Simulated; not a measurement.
Match the barriers

Saddle point of CH₄BClF₂, closed shell (BClF₂ ([F][B]([F])[Cl]) + CH₄ → CH₃BF₂ ([CH3][B]([F])[F]) + HCl; bonds formed: B1–C6, Cl2–H5; bonds broken: B1–Cl2, H5–C6), PBE0-D4/def2-TZVP structure:

B1  (-0.694, -0.151, -0.493)
Cl2  (-0.203, -2.209, -0.185)
F3  (-0.547, 0.079, -1.795)
F4  (-1.876, 0.045, 0.084)
H5  (0.383, -0.819, 0.253)
C6  (0.584, 0.550, 0.424)
H7  (1.602, 0.494, 0.037)
H8  (0.196, 1.541, 0.164)
H9  (0.556, 0.470, 1.511)
(Å)

Computed with an electronic-structure code (basis: def2-TZVPP, with def2-QZVPP for the basis limit); correlated methods freeze the cores. Extrapolation: Hartree–Fock as exp(−7.88 √X), correlation as X^−2.97. Four methods, as single points on the PBE0-D4 structures, gave these electronic barriers from the start structure: 131.9, 186.2, 218.2, 293.0 kJ/mol.

(1) The methods were, in alphabetical order, CCSD(T), HF, r2SCAN-D4, SPW92. Which gave which? (A judgement: the text doesn't fix the answer.)

The T1 diagnostic stays at or below 0.012. The start structure is not quite a true minimum (one mode of 55i cm⁻¹).

## Answers

(1) Computed: SPW92 131.9; r2SCAN-D4 186.2; CCSD(T) 218.2; HF 293.0 kJ/mol. For comparison, CCSD(T) at an estimated basis limit (MP2 extrapolated from triple and quadruple zeta, plus CCSD(T) − MP2 in triple zeta) gives 214.1 kJ/mol.

Labels in which every atom is bracketed show which atoms are joined, not bond orders.

For scale, one of the runs: CCSD(T)/def2-TZVPP, 222 basis functions, launched by `dft run in.yaml --threads 4 --pin off --events-out ev --progress --plain --max-ram 9574MiB`. The run took 2.2 min on 4 CPU threads of an Intel Xeon (shared host), with 3.7 GiB of host memory at its peak.
